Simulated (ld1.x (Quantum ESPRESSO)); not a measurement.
# Building the TM potential for titanium (PBE, scalar-relativistic).

ld1.x (Quantum ESPRESSO) 7.5 input, shortened:

```
&input
   title='Ti', zed=22., rel=1, dft='PBE', iswitch=3,
   config='[Ar] 3d2 4s2 4p0'
 /
 &inputp
   pseudotype=2, tm=.true., lloc=-2, rcloc=1.10,
   nlcc=.false.
 /
3
3S  1  0   2.00   0.00  0.90  0.90  0.0
3P  2  1   6.00   0.00  1.00  1.00  0.0
3D  3  2   2.00   0.00  2.10  2.10  0.0
 &test
   configts(1)='3s2 3p6 3d2 4s2 4p0'
 /
```

Occupied shells without a wave of their own: 4s. They enter only through the test configuration that unscreens the potential.

All-electron outer shells of the reference configuration (PBE, scalar-relativistic, ld1.x):

| shell | level (eV) | outermost node (bohr) | outermost maximum (bohr) |
| --- | --- | --- | --- |
| 2s | -536.94 | 0.09 | 0.27 |
| 2p | -444.26 | – | 0.22 |
| 3s | -62.63 | 0.40 | 0.87 |
| 3p | -38.86 | 0.37 | 0.90 |
| 4s | -4.47 | 1.24 | 2.92 |
| 3d | -4.26 | – | 0.98 |
| 4p | -1.47 | 1.39 | 3.80 |

What the tests gave:

* Cutoffs needed: 140 Ry and 230 Ry (the cutoffs (Ry, on a coarse ladder) from which the occupation-weighted sum of valence levels, in a spherical-Bessel basis at the reference potential, stays within 10 and 1 mRy of its value at 400 Ry)
* Ghost test: no extra level below or beside the all-electron valence levels (s, p, d, f tested) (spherical-Bessel basis up to 400 Ry, 20 bohr box)
* Largest excitation error: +77 meV (all-electron minus pseudo) for 3s2 3p6 3d1 4s2 4p0, out of 7 test configurations

Generation and tests took about 1.5 s on one core of a shared server CPU.
